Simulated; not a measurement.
All-electron atom: Am in [Rn] 5f7 7s2 (the NIST ground configuration). Method: non-relativistic Kohn-Sham, LDA (Slater exchange, Perdew-Wang correlation), spin-polarised, spherical densities, point nucleus; open shells are filled with parallel spins first (spin-orbit coupling, left out, can overturn this in heavy ions); relativity is left out, which matters for an element this heavy; computed with a radial shooting solver on a logarithmic mesh with Libxc functionals.

Unscreened Slater integrals over Kohn-Sham orbitals (cm^-1). They are taken over the spin-up orbitals.

integral    value
F0(7s,7s)   42500
F0(7s,5f)   54813
G3(7s,5f)  1971.5
F0(7s,6p)   53150
G1(7s,6p)  3281.2
F0(7s,6s)   53711
G0(7s,6s)  1862.6
F0(5f,5f)  168130
F2(5f,5f)   83321
F4(5f,5f)   54299
F6(5f,5f)   39826
F0(5f,6p)  124740
F2(5f,6p)   51878
G2(5f,6p)   30869
G4(5f,6p)   23183
F0(5f,6s)  136260
G3(5f,6s)   33573
F0(6p,6p)  107850
F2(6p,6p)   58823
F0(6p,6s)  114100
G1(6p,6s)   78099
F0(6s,6s)  121880

Derived for the open shells (J is the average intra-shell exchange parameter used in DFT+U). 5f: F4/F2 = 0.652, F6/F2 = 0.478, J = (286 F2 + 195 F4 + 250 F6)/6435 = 6896 cm^-1.

Timing: the calculation behind this needed 0.32 s of wall time on one thread (processor not recorded).
